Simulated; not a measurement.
Mt, 109 electrons, occupied as [Rn] 5f13 6d8 7s2 (a chosen configuration; the ground configuration is not known).

Calculated with a radial shooting solver on a logarithmic mesh with Libxc functionals: scalar-relativistic Kohn-Sham, LDA (Slater exchange, Perdew-Wang correlation), spin-unpolarised, spherical densities, point nucleus.

Energy parts (hartree):
part                        energy
total                  -43679.4760
kinetic                 57309.0370
electron-nucleus      -116012.4512
Hartree                 15652.0165
exchange-correlation     -628.0783

Orbitals (lengths in bohr, moments of r in powers of bohr; <r^-3> diverges for s and p1/2; r(max) is where P^2 peaks; r(90%) holds 90 % of the orbital's charge):
[
 {"orbital": "1s", "occ.": "2", "eigenvalue (hartree)": "-6597.027", "<r^-3>": "-", "r(90%)": "0.0195", "r(max)": "0.005611"},
 {"orbital": "2s", "occ.": "2", "eigenvalue (hartree)": "-1325.475", "<r^-3>": "-", "r(90%)": "0.0682", "r(max)": "0.03599"},
 {"orbital": "2p", "occ.": "6", "eigenvalue (hartree)": "-1008.804", "<r^-3>": "102000", "r(90%)": "0.0709", "r(max)": "0.03307"},
 {"orbital": "3s", "occ.": "2", "eigenvalue (hartree)": "-352.3699", "<r^-3>": "-", "r(90%)": "0.166", "r(max)": "0.1039"},
 {"orbital": "3p", "occ.": "6", "eigenvalue (hartree)": "-267.7144", "<r^-3>": "26540", "r(90%)": "0.182", "r(max)": "0.1120"},
 {"orbital": "3d", "occ.": "10", "eigenvalue (hartree)": "-214.5973", "<r^-3>": "2418", "r(90%)": "0.173", "r(max)": "0.09255"},
 {"orbital": "4s", "occ.": "2", "eigenvalue (hartree)": "-99.07405", "<r^-3>": "-", "r(90%)": "0.343", "r(max)": "0.2303"},
 {"orbital": "4p", "occ.": "6", "eigenvalue (hartree)": "-71.71628", "<r^-3>": "7606", "r(90%)": "0.387", "r(max)": "0.2566"},
 {"orbital": "4d", "occ.": "10", "eigenvalue (hartree)": "-51.50168", "<r^-3>": "651.0", "r(90%)": "0.408", "r(max)": "0.2592"},
 {"orbital": "4f", "occ.": "14", "eigenvalue (hartree)": "-32.28803", "<r^-3>": "152.6", "r(90%)": "0.402", "r(max)": "0.2188"},
 {"orbital": "5s", "occ.": "2", "eigenvalue (hartree)": "-25.06699", "<r^-3>": "-", "r(90%)": "0.670", "r(max)": "0.4606"},
 {"orbital": "5p", "occ.": "6", "eigenvalue (hartree)": "-16.02141", "<r^-3>": "2139", "r(90%)": "0.779", "r(max)": "0.5262"},
 {"orbital": "5d", "occ.": "10", "eigenvalue (hartree)": "-8.74463", "<r^-3>": "159.9", "r(90%)": "0.898", "r(max)": "0.5801"},
 {"orbital": "5f", "occ.": "13", "eigenvalue (hartree)": "-2.05539", "<r^-3>": "26.01", "r(90%)": "1.16", "r(max)": "0.6513"},
 {"orbital": "6s", "occ.": "2", "eigenvalue (hartree)": "-4.32269", "<r^-3>": "-", "r(90%)": "1.39", "r(max)": "0.9229"},
 {"orbital": "6p", "occ.": "6", "eigenvalue (hartree)": "-1.96248", "<r^-3>": "406.9", "r(90%)": "1.77", "r(max)": "1.122"},
 {"orbital": "6d", "occ.": "8", "eigenvalue (hartree)": "-0.25412", "<r^-3>": "15.39", "r(90%)": "2.95", "r(max)": "1.498"},
 {"orbital": "7s", "occ.": "2", "eigenvalue (hartree)": "-0.31662", "<r^-3>": "-", "r(90%)": "3.87", "r(max)": "2.222"}
]

The highest occupied level is 6d at -6.915 eV. Summed over all electrons, <r^2> = 81.45 bohr^2, which gives a Langevin (diamagnetic) susceptibility term of -64.5 x 10^-6 cm^3/mol. The density falls to 0.001 e/bohr^3 at r = 4.47 bohr.

The run behind this took 0.28 s (wall time) on one thread (processor not recorded).
